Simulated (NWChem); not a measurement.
Species: GaH$_{5}$O$_{2}$; SMILES of its parts O.[OH][GaH2]

```xyz
8

Ga     0.2742     0.5041    -0.0001
H      0.7511     1.0466    -1.4008
H      0.8250     0.8213     1.4424
O     -1.5078    -0.1068     0.0678
H     -2.0280     0.1126    -0.7261
O      0.4763    -1.6513    -0.0775
H     -0.5325    -1.5323    -0.0289
H      0.7347    -2.0104     0.7939
```
Atoms are numbered in this order, from 1.

Program: NWChem. Pople sets run with spherical d functions. Geometry: optimised at PBE-D3(BJ)/def2-SVP. Ions are spin-unrestricted doublets at the neutral geometry; other ion states weren't tried. Functional: LC-ωPBE (HJS hole) with 6-31G*; rows give the range parameter ω in 1/bohr.

```tsv
range parameter (1/bohr)	vertical ionisation energy, ΔSCF (eV)	−ε(HOMO) (eV)	ΔSCF minus −ε(HOMO) (eV)
0.05	9.73	7.04	2.69
0.20	10.04	9.01	1.03
0.30	10.41	9.95	0.46
0.40	10.74	10.66	0.08
0.50	___	___	___
```

**Question.** Complete the blanks.

**Answer.** 
- 0.50, vertical ionisation energy, ΔSCF (eV): 10.95
- 0.50, −ε(HOMO) (eV): 11.16
- 0.50, ΔSCF minus −ε(HOMO) (eV): -0.21
